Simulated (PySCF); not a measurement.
C5H9O2, doublet, at a GFN2-xTB geometry.

The PySCF input:
```python
from pyscf import gto, scf, mp

mol = gto.M(
    atom='''
C    -1.93226118   -0.87877838   -1.08309144
C    -1.16615806   -0.14511909   -0.07081910
C    -1.75632854    1.22564485    0.26526519
O     0.19073755    0.01307569   -0.54660046
C     1.17683098   -0.11673203    0.33964215
C     2.51978152    0.05901122   -0.32114520
O     1.00976696   -0.36191531    1.50618197
H    -1.44871035   -1.62616847   -1.67889592
H    -2.96093549   -0.64248765   -1.26083837
H    -1.08549622   -0.72327435    0.87341570
H    -1.76997595    1.85092644   -0.62406514
H    -2.77012522    1.10472935    0.63505391
H    -1.15615889    1.71025297    1.03154598
H     2.90572232   -0.92450228   -0.58295465
H     2.41993657    0.65210946   -1.22451736
H     3.21051858    0.52497187    0.37549431
''',
    basis='sto-3g',
    spin=1,
    verbose=4,
)

mf = scf.UHF(mol)
mf.kernel()

pt = mp.MP2(mf)
pt.kernel()
print('E(MP2) = %.10f' % pt.e_tot)
```

What is the computed MP2 correlation energy (MP2/STO-3G in PySCF)?

-0.3393 Eh

What is the computed SCF-reference HOMO energy (MP2/STO-3G)?

-8.43 eV

Predict the SCF-reference dipole moment from MP2/STO-3G.

1.21 D

Give the SCF-reference <S^2> at the level MP2/STO-3G.

0.765

What is the computed SCF-reference Mulliken (on the basis functions themselves) charges in atom order (MP2/STO-3G)?

C1 -0.11, C2 0.08, C3 -0.18, O4 -0.28, C5 0.34, C6 -0.21, O7 -0.29, H8 0.07, H9 0.06, H10 0.08, H11 0.07, H12 0.07, H13 0.07, H14 0.08, H15 0.08, H16 0.08

These values belong to the state on which the SCF converged, which isn't shown to be the lowest.
